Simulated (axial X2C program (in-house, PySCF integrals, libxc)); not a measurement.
Estimating the spin–orbit splitting of the π levels of NhCl

Calculated with an in-house all-electron X2C program for linear molecules (integrals from PySCF). Spin-free means the one-electron spin-free X2C Hamiltonian; two-component (2c) means X2C with spin–orbit coupling and atomic mean-field two-electron Coulomb and Gaunt terms, so the difference of the two also holds small scalar two-electron terms. Basis: Nh dyall-cv3z [14s16p11d8f1g], Cl dyall-av3z [9s8p3d2f] (cores contracted in-house); Gaussian nuclei, density fitting, unrestricted open shells. Masses: Nh 286 u (mass number), Cl 34.969 u.

Hartree–Fock at 2.573 Å, closed shell. Valence p splittings ε(p3/2) − ε(p1/2) of spherical Dirac–Hartree–Fock atoms with fractionally filled p shells: Cl 3p 0.140 eV.

| filled π level (eV), spin-free | Cl p share | Nh p share |
| --- | --- | --- |
| -10.49 | 0.95 | 0.02 |

**Question.** In first order a p shell splits by 3ζ/2 and a π orbital by ζ. Estimate the splitting of each π level from the shares.

**Answer.** level -10.49 eV: (2/3) × (0.95 × 0.140) = 0.09 eV.

The two-component Hartree–Fock calculation gives:

```
ε(ω = 1/2) (eV)  σ share of it  ε(ω = 3/2) (eV)  splitting (eV)  estimate (eV)
        -11.045           0.02          -10.984            0.06           0.09
```

The estimate leaves out the mixing of π1/2 with σ1/2 levels, which pushes the ω = 1/2 spinor up or down, the d and f parts of the orbital, small shares of the strongly split outer-core p shell of a metal, the Gaunt term (absent from the atomic values), and the change of the atomic p orbitals with charge; Löwdin shares depend on the basis.

Timing: 3 timed runs behind this (inputs of 2 atoms) needed 3.8 to 54 s of wall time each, on one thread of Intel Xeon at 2.3 GHz. The hosts were shared with other jobs.
